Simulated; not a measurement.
Ionisation ladder of germanium, from Ge to Ge4+. Each ion is in the ground configuration listed by NIST, and IE = E(next ion) - E(this ion). All-electron calculation, Dirac Kohn-Sham, BLYP, spin-unpolarised, spherical densities, finite nucleus; open shells fill j = l - 1/2 first; Fermi nuclear charge, rms radius 4.0742 fm. Program: a radial shooting solver on a logarithmic mesh with Libxc functionals.

[
 {"species": "Ge", "configuration": "[Ar] 3d10 4s2 4p2", "E (hartree)": "-2099.33126", "IE, Delta-SCF (eV)": "7.453", "IE, NIST (eV)": "7.899", "kind": "exp.", "error (eV)": "-0.446"},
 {"species": "Ge+", "configuration": "[Ar] 3d10 4s2 4p1", "E (hartree)": "-2099.05735", "IE, Delta-SCF (eV)": "15.623", "IE, NIST (eV)": "15.935", "kind": "exp.", "error (eV)": "-0.311"},
 {"species": "Ge2+", "configuration": "[Ar] 3d10 4s2", "E (hartree)": "-2098.48321", "IE, Delta-SCF (eV)": "34.947", "IE, NIST (eV)": "34.058", "kind": "exp.", "error (eV)": "+0.889"},
 {"species": "Ge3+", "configuration": "[Ar] 3d10 4s1", "E (hartree)": "-2097.19895", "IE, Delta-SCF (eV)": "46.658", "IE, NIST (eV)": "45.716", "kind": "exp.", "error (eV)": "+0.942"},
 {"species": "Ge4+", "configuration": "[Ar] 3d10", "E (hartree)": "-2095.48432", "IE, Delta-SCF (eV)": "90.660", "IE, NIST (eV)": "90.50", "kind": "exp.", "error (eV)": "+0.160"}
]

Reference values: NIST Atomic Spectra Database (exp. = measured, semi-emp. = semi-empirical, theory = theoretical value adopted there). The ionisation energy per charge of the ion left behind rises most, in proportion, at Ge4+ ([Ar] 3d10), from 11.664 to 18.132 eV. Against the entries that are not theoretical the mean signed error is -0.6 % and the largest -5.6 %. Spin polarisation and multiplet splitting are left out, so open shells lie too high by an amount that depends on their filling.

Beside tabulated values, note that spin-unpolarised runs miss the spin-polarisation part of the exchange energy of open shells.

Timing: 6 timed runs behind this took 0.08 to 3.1 s of wall time each (median 0.1 s), on one thread (processor not recorded).
